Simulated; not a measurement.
C₄H₅F₅O, SMILES `FC[C@@H](F)[C@@H](F)OC(F)F`. The species carries charge 0 and has multiplicity 1.

```xyz
15

F     1.2290   -2.8554    0.9046
C     0.3299   -1.9976    0.3142
C     1.0602   -0.7843   -0.1988
F     1.8102   -1.1140   -1.3051
C     0.1226    0.3367   -0.6007
F    -0.8418   -0.1349   -1.4598
O    -0.4813    0.8131    0.5523
C    -1.1485    2.0046    0.4169
F    -1.8053    2.2030    1.5565
F    -0.2656    3.0141    0.2583
H    -0.1612   -2.5193   -0.5099
H    -0.4112   -1.6977    1.0597
H     1.7383   -0.4054    0.5723
H     0.6683    1.1220   -1.1330
H    -1.8436    2.0150   -0.4276
```

(1) List the harmonic frequencies (cm⁻¹, unscaled) at PBE0-D4/def2-TZVP. (Estimate.)

(2) Is this a minimum?

(3) Give the ideal-gas thermochemistry at 298.15 K and 1 bar (rigid rotor, harmonic oscillator; point group C1, symmetry number 1).

(4) Rotational constants (cm⁻¹)?

## Answers

(1) The program gave: 36, 62, 75, 94, 153, 195, 240, 312, 347, 448, 507, 540, 583, 723, 752, 895, 947, 1092, 1102, 1117, 1133, 1158, 1159, 1194, 1209, 1283, 1322, 1348, 1377, 1397, 1409, 1441, 1449, 1488, 3077, 3085, 3092, 3109, 3138.

(2) Yes, all 39 modes are real.

(3) Zero-point energy 263.7 kJ/mol; H(298) − E = 292.2 kJ/mol; entropy 426.6 J/(mol·K), of which translation 172.5, rotation 126.7, vibration 127.4; G(298) − E = 165.0 kJ/mol. Modes under 100 cm⁻¹ are hindered rotations or soft bends, so the harmonic entropy is rough.

(4) 0.07649, 0.02158, 0.01962.

Wall-clock times of runs on this molecule (15 atoms): PBE0-D4/def2-TZVP relaxation, 34 s; PBE0-D4/def2-TZVP vibrational analysis, 2.3 min. They ran on one NVIDIA H100 GPU, with 4 threads of AMD EPYC 7R13. The hosts and some GPUs were shared with other jobs. The program was a development build.
